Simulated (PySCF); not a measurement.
B(Cl)2(NCO) (CBCl2NO), SMILES O=C=NB(Cl)Cl. Heavy atoms are numbered as in [B:1]([Cl:2])([Cl:3])[N:4]=[C:5]=[O:6].

The structure is a stationary point at PBE-D3(BJ)/def2-SVP. The structure was generated by enumeration, and PubChem lists no compound with its InChIKey, so it may never have been made. Other conformers were not sampled.

Level of theory: CAM-B3LYP/def2-TZVP in PySCF.

ESP charges are fitted to the potential on shells at 1.4 to 2.0 van der Waals radii. Atomic charges (e), one atom of each kind:

```csv
atom,IAO,Mulliken,ESP fit,meta-Löwdin
B1,0.25,0.12,(withheld),0.21
Cl2,-0.06,-0.10,(withheld),-0.06
N4,-0.37,-0.04,-0.26,-0.29
C5,0.59,0.30,0.53,0.54
O6,-0.34,-0.19,(withheld),-0.33
```

Task: Some entries are withheld; supply them. (Estimate from the structure and the level; the computed values follow.)

Result: 
- B1, ESP fit: 0.21
- Cl2, ESP fit: -0.08
- O6, ESP fit: -0.32

Computed Mayer and Wiberg (Löwdin basis) orders of the bonds:
| bond | Mayer | Wiberg |
|---|---|---|
| B1–Cl2 | 1.35 | 2.14 |
| B1–Cl3 | 1.35 | 2.14 |
| B1–N4 | 1.22 | 1.57 |
| N4–C5 | 2.11 | 2.29 |
| C5–O6 | 2.14 | 2.83 |
